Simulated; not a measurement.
The numbers below are computed, except where a source is named.
Valence configurations of Pu3+ (all share [Rn]). Level of theory: Dirac Kohn-Sham, PBE, spin-unpolarised, spherical densities, point nucleus; open shells fill j = l - 1/2 first (a radial shooting solver on a logarithmic mesh with Libxc functionals). Energies are relative to 5f5; eigenvalues in eV.

valence      E (eV)  e(5f5/2)  e(6d3/2)  e(7s1/2)
5f5           0.000   -28.455         -         -
5f4.5 7s0.5   3.429   -31.322         -   -23.486
5f4 6d1       6.425   -32.262   -24.644         -
5f3 6d2      15.304   -36.257   -26.087         -
5f3 6d1 7s1  17.413   -38.387   -27.523   -25.206
5f2 6d3      26.820   -40.395   -27.508         -

NIST lists [Rn] 5f5 as the ground configuration; this level of theory agrees among the configurations tried. The energies are those of spherical spin-averaged densities, not of single terms.

Timing: 6 timed runs behind this took 0.16 to 0.18 s of wall time each (median 0.17 s), on one thread (processor not recorded).
